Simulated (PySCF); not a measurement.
Predicted microwave data (PBE0-D3(BJ)/def2-SVP geometry optimisation, gas phase (PySCF)) for one isomer of C10H18:

| Quantity | Value |
| --- | --- |
| Rotational constants | A = 2948, B = 628.9, C = 560.4 MHz |
| Dipole components | \|μa\| = 0.20 D, \|μb\| = 0.10 D, \|μc\| = 0.08 D |
| Inertial defect | -73.14 u·Å² |
| κ | -0.94 |

**Question.** Which candidate fits, each taken in the one conformer that was computed?
A. `[CH3:1][C@@H:2]1[CH2:3][CH2:4][C@H:5]([CH:6]2[CH2:7][CH2:8][CH2:9]2)[CH2:10]1` with C4–C5–C6–C7 71°, C1–C2–C3–C4 -167°, C2–C3–C4–C5 37°, C3–C4–C5–C6 106°, C5–C6–C7–C8 142°
B. `[CH3:1][C:2]([CH3:3])([CH3:4])[C@@H:5]1[CH2:6][C@@H:7]1[CH:8]1[CH2:9][CH2:10]1` with C6–C7–C8–C9 10°
C. `[CH3:1][C@@H:2]1[CH2:3][CH2:4][C@@H:5]2[CH2:6][CH2:7][CH2:8][C@H:9]2[CH2:10]1` with C1–C2–C3–C4 -74°, C2–C3–C4–C5 -54°, C3–C4–C5–C6 175°, C4–C5–C6–C7 -160°
D. `[CH3:1][CH2:2][CH2:3][C@@H:4]1[CH2:5][C@H:6]1[CH:7]1[CH2:8][CH2:9][CH2:10]1` with C1–C2–C3–C4 179°, C2–C3–C4–C5 -85°, C5–C6–C7–C8 -92°, C3–C4–C5–C6 -111°, C4–C5–C6–C7 -110°, C6–C7–C8–C9 -142°, C7–C8–C9–C10 19°
E. `[CH3:1][CH2:2][CH2:3][C@H:4]1[CH2:5][CH2:6][C:7]2([CH2:8][CH2:9]2)[CH2:10]1` with C1–C2–C3–C4 -179°, C2–C3–C4–C5 178°, C3–C4–C5–C6 167°, C4–C5–C6–C7 -34°, C5–C6–C7–C8 -130°, C6–C7–C8–C9 -109°

**Answer.** E. It is CCC[C@H]1CCC2(CC2)C1, a near-prolate asymmetric top, point group C1. The candidates at the same level (rigid rotor, commonest isotopes):

```
                      SMILES  A (MHz)  B (MHz)  C (MHz)  μa (D)  μb (D)  μc (D)  Δ (u·Å²)  point group                        rotor
CC(C)(C)[C@@H]1C[C@@H]1C1CC1     2368    841.5    789.9    0.04    0.03    0.08   -174.22           C1  near-prolate asymmetric top
C[C@@H]1CC[C@@H]2CCC[C@H]2C1     2383    998.3    825.1    0.11    0.01    0.03   -105.80           C1               asymmetric top
        CCC[C@H]1CCC2(CC2)C1     2948    628.9    560.4    0.20    0.10    0.08    -73.14           C1  near-prolate asymmetric top
   C[C@@H]1CC[C@H](C2CCC2)C1     3032    708.4    624.3    0.14    0.02    0.07    -70.54           C1  near-prolate asymmetric top
     CCC[C@@H]1C[C@H]1C1CCC1     4015    482.7    453.0    0.10    0.04    0.06    -57.43           C1  near-prolate asymmetric top
```

`C[C@@H]1CC[C@@H]2CCC[C@H]2C1` has B 59 % too high; `CCC[C@@H]1C[C@H]1C1CCC1` has A 36 % too high; `C[C@@H]1CC[C@H](C2CCC2)C1` has B 13 % too high; `CC(C)(C)[C@@H]1C[C@@H]1C1CC1` has C 41 % too high. No structure here is proved a minimum.

Run times: 5 timed runs behind this (PBE0-D3(BJ)/def2-SVP geometry optimisation; inputs of 28 atoms) needed 3 to 6.8 min of wall time each (median 5.7 min), on one thread of Intel Xeon 6975P-C (where recorded). Some hosts were shared with other jobs.
